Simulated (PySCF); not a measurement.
**Es⁹⁵⁺: ionisation energy**

Es⁹⁵⁺ [He] 2s2 (1S) → Es⁹⁶⁺ [He] 2s1 (2S), as a difference of total energies. All numbers are calculated (PySCF 2.14, scalar relativity by spin-free X2C-1e, in an uncontracted even-tempered set (17 s from 93 bohr⁻², ratio 2.2; 8 p from 140 bohr⁻², ratio 2.4; 5 d from 420 bohr⁻², ratio 2.4; 5 f from 630 bohr⁻², ratio 2.4; 4 g from 950 bohr⁻², ratio 2.4)). Correlated levels: nothing frozen; virtual orbitals above 40 to 60 times the deepest correlated orbital energy dropped. The calculations carry no spin-orbit coupling.

```json
{"method": "UHF", "ionisation energy (eV)": "39009.4"}
{"method": "LDA", "ionisation energy (eV)": "38989.4"}
{"method": "PBE", "ionisation energy (eV)": "39026.8"}
{"method": "PBE0", "ionisation energy (eV)": "39022.7"}
{"method": "r2SCAN", "ionisation energy (eV)": "39007.5"}
{"method": "PW91", "ionisation energy (eV)": "39028.8"}
{"method": "M06-L", "ionisation energy (eV)": "39002.8"}
{"method": "MP2 (all electrons)", "ionisation energy (eV)": "39012.9"}
{"method": "SCS-MP2 (all electrons)", "ionisation energy (eV)": "39013.6"}
```

Task: How much does correlation contribute at MP2 (all electrons)?

Result: 39012.9 − (39009.4) = 3.5 eV, measured against UHF.

For this ion Breit and QED terms and the two-electron picture change, all absent here, outweigh the differences among the correlated methods.

For comparison: 38900 ± 400 eV (theoretical estimate listed by NIST; NIST Atomic Spectra Database, ionization energies).
